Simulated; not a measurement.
Reactions of C2H6OSi, SMILES `C=C[SiH2]O`.

Isolated molecules relaxed with PBE0-D4/def2-TZVP; ΔE leaves out vibrations. CBS: MP2 limit from def2 TZ/QZ plus the TZ coupled-cluster correction, frozen cores. This one scheme is used for every species. DFT in def2-TZVPP. Open shells (•) are unrestricted, without spin–orbit coupling. Elements past krypton have def2 core potentials. For Te outer-core shells are correlated without core-valence functions, which leaves a few kJ/mol of doubt a bond. Each species was taken in one conformer, which may not be the lowest.

```csv
reaction,CCSD(T)/CBS(def2) (kJ/mol)
`C=C[SiH2]O` + `[SiH3][TeH]` → `C=C[Te][SiH3]` + `O[SiH3]`,37
`C=C[SiH2]O` + `CN[SiH3]` → `CN([SiH3])[SiH2]O` + `C=C`,-72
`C=C[SiH2]O` + `OB(O)Cl` → `C=C[SiH2]B(O)Cl` + `OO`,581
`C=C[SiH2]O` + `O[SiH2]F` → `C=C[SiH2]O[SiH2]F` + H₂O,?
`C=C[SiH2]O` + `N[SiH2][SiH3]` → `O[SiH2]N[SiH2][SiH3]` + `C=C`,-77
`C=C[SiH2]O` + `CS[SiH](Cl)Cl` → `C=C[SiH2]S[SiH](Cl)Cl` + CH₃OH,68
`C=C[SiH2]O` + `[SiH3]`• → `C=C[SiH]O`• + SiH₄,?
`C=C[SiH2]O` + `N=C(N)S` → `N=C(S)N[SiH2]O` + `C=C`,?
`C=C[SiH2]O` + `[SiH3]Cl` → `C=C[SiH2][SiH2]Cl` + H₂O,87
`C=C[SiH2]O` + `[SiH3]`• → `C=C[SiH2][O]`• + SiH₄,122
```

Problem. Fill in the missing values. (An estimate is asked.)

Solution. The calculation gave: `C=C[SiH2]O` + `O[SiH2]F` → `C=C[SiH2]O[SiH2]F` + H₂O: -23.0 kJ/mol; `C=C[SiH2]O` + `[SiH3]`• → `C=C[SiH]O`• + SiH₄: +3.7 kJ/mol; `C=C[SiH2]O` + `N=C(N)S` → `N=C(S)N[SiH2]O` + `C=C`: -56.4 kJ/mol.

Largest T1 diagnostic: 0.027, for `C=C[SiH]O`•, so its coupled-cluster energy is less sure.

Wall-clock times of runs on species here (3 to 14 atoms): PBE0-D4/def2-TZVPP single point (26 runs), 0.2 to 10 s each on 2 to 4 threads, plus one NVIDIA H100 GPU for 5 of the runs; PBE0-D4/def2-TZVP vibrational analysis (20 runs), 0.8 s to 8.4 min each on 2 to 4 threads, plus one NVIDIA H100 GPU for one of the runs. They ran on various AMD EPYC, Arm Neoverse and Intel Xeon processors (where recorded). Some hosts and some GPUs were shared with other jobs. The program was a development build.
